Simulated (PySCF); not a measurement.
**Substituent effects on chemical shifts**

Parent skeleton `[CH2:1]=[CH:2][SiH2:3][N:4]([SiH3:5])[SiH2:6][OH:7]`; one hydrogen on atom 3 is replaced by X. Hydrogens on one atom are averaged.

PySCF 2.14 calculation with GIAO PBE0/pcSseg-1 shieldings and geometry from GFN2-xTB; one conformer, rapidly exchanging positions averaged, non-relativistic Hamiltonian, no solvent.

References, each an isolated molecule treated in the same way: TMS for ¹³C (186.93 ppm), ²⁹Si (349.16 ppm), ¹H (31.72 ppm); NH3 for ¹⁵N (267.73 ppm); ¹⁷O (336.08 ppm) against H2O.

Parent (X = H): C1 142.2, C2 139.5, Si3 -42.8, N4 7.7, Si5 -59.2, Si6 -30.6, O7 42.7, H(C1) 6.33, H(C2) 6.14 ppm. Effects are Δδ = δ(X) − δ(H), positive for deshielding.

Known members:
| X | C1 | C2 | Si3 | N4 | Si5 | Si6 | O7 | H(C1) | H(C2) |
| --- | --- | --- | --- | --- | --- | --- | --- | --- | --- |
| NH2 | -0.6 | +4.8 | +16.5 | +12.6 | -3.1 | +3.2 | +12.0 | +0.01 | +0.60 |

Four more derivatives gave (Δδ, ppm):
```tsv
compound	C1	C2	Si3	N4	Si5	Si6	O7	H(C1)	H(C2)
1	+5.1	+9.8	+0.7	+3.6	-3.0	+0.9	+21.9	+0.38	+0.67
2	-0.7	+11.5	+33.4	+14.5	+1.0	+4.1	+15.7	+0.08	+0.81
3	-3.5	+10.0	+10.8	+9.7	-8.7	+4.3	-11.4	-0.03	+0.57
4	-0.3	+14.8	+30.2	+14.9	+0.1	+3.1	+19.9	+0.11	+0.65
```

Q: Their substituents are C2H5, CH3, CHO, OSiH3. Which is which?

A: 1: X = CHO (C=C[Si@@H](C=O)N([SiH3])[SiH2]O); 2: X = C2H5 (C=C[Si@@H](CC)N([SiH3])[SiH2]O); 3: X = OSiH3 (C=C[Si@H](O[SiH3])N([SiH3])[SiH2]O); 4: X = CH3 (C=C[Si@H](C)N([SiH3])[SiH2]O).

Experimental scales use liquid or dissolved standards, which lie at an offset from isolated NH3 (liquid NH3: subtract about 20 ppm) and H2O (liquid H2O: subtract about 36 ppm).

Run times: 6 timed runs behind this (PBE0/pcSseg-1 NMR shielding; inputs of 18 to 24 atoms) needed 83 s to 2.1 min of wall time each (median 1.9 min), on one thread of Arm Neoverse V1 or Intel Xeon at 2.5 GHz. The hosts were shared, so the times are rough.
